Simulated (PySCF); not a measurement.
Stepwise substitution at one centre (Sn CH3-C2H5). All species are isolated molecules in the gas phase. One relaxed conformer stands for each flexible species; it need not be the lowest. Strings in code marks are SMILES.

The HOMO from two functionals at the same geometries (B3LYP-D3(BJ)/def2-SVP), both in PySCF: PBE-D3(BJ)/def2-TZVP and TPSSh-D3(BJ)/def2-TZVP. 

| species | PBE-D3(BJ)/def2-TZVP (eV) | TPSSh-D3(BJ)/def2-TZVP (eV) |
|---|---|---|
| 0 of 4 CH3 replaced by C2H5 (`[CH3][Sn]([CH3])([CH3])[CH3]`) | -6.46 | -6.98 |
| 1 of 4 CH3 replaced by C2H5 (`C[CH2][Sn]([CH3])([CH3])[CH3]` (C–C–Sn–C torsion 60°)) | -6.03 | -6.55 |
| 2 of 4 CH3 replaced by C2H5 (`C[CH2][Sn]([CH3])([CH3])[CH2]C` (C–C–Sn–C torsion -60°, C–Sn–C–C torsion 60°)) | -5.90 | -6.42 |
| 3 of 4 CH3 replaced by C2H5 (`C[CH2][Sn]([CH3])([CH2]C)[CH2]C`) | -5.86 | -6.39 |
| 4 of 4 CH3 replaced by C2H5 (`C[CH2][Sn]([CH2]C)([CH2]C)[CH2]C`) | -5.83 | -6.36 |

Over these rows, drawn at random from the members with no instability flagged (it was tested for open shells, ions and some series alone), PBE minus TPSSh-D3(BJ): mean +0.52 eV, from +0.52 eV to +0.52 eV.
